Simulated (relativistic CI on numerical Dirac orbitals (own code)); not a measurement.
# Slater and spin-orbit integrals, Og67+

These numbers are calculated, not measured: Dirac-Coulomb-Breit CI, KLI orbitals optimised for each configuration, model QED, unscaled Slater integrals (own radial code, finite nucleus).

Slater integrals F^k, G^k are unscaled and averaged over j, outside the closed core [Ar] 3d10 4p6 4d10; ζ comes from projecting the Hamiltonian with its Breit term on Σ l·s of the shell.

- 4s2 4f5: F^2(4f,4f) = 509850, F^4(4f,4f) = 335430, F^6(4f,4f) = 246350, ζ(4f) = 133250 cm⁻¹; <r>(4f) = 0.2101, <r^2>(4f) = 0.04993 (bohr units).
- 4s2 4f4 5s: F^2(4f,4f) = 512030, F^4(4f,4f) = 336940, F^6(4f,4f) = 247480, ζ(4f) = 134630, G^3(4f,5s) = 74768 cm⁻¹; <r>(4f) = 0.2093, <r^2>(4f) = 0.04956, <r>(5s) = 0.3552, <r^2>(5s) = 0.1415 (bohr units).
- 4s2 4f3 5s2: F^2(4f,4f) = 514320, F^4(4f,4f) = 338530, F^6(4f,4f) = 248680, ζ(4f) = 136010 cm⁻¹; <r>(4f) = 0.2085, <r^2>(4f) = 0.04917 (bohr units).

Averages of the first 8 configurations, taken without configuration mixing, which lowers the lowest level and can move excited configurations by several eV; other configurations of the list can lie among them:

```csv
Configuration,Parity,States,Average energy above the lowest level (eV)
4s2 4f5,odd,2002,178.2
4s2 4f4 5s,even,2002,915.2
4s2 4f3 5s2,odd,364,1672.5
4s2 4f4 5p,odd,6006,1357.6
4s2 4f3 5s 5p,even,4368,2110.1
4s 4f6,even,6006,2689.3
4s2 4f3 5p2,odd,5460,2558.9
4s2 4f4 6s,even,2002,2336.3
```

Time and hardware: the run behind this took 1.5 s on one thread (processor not recorded).
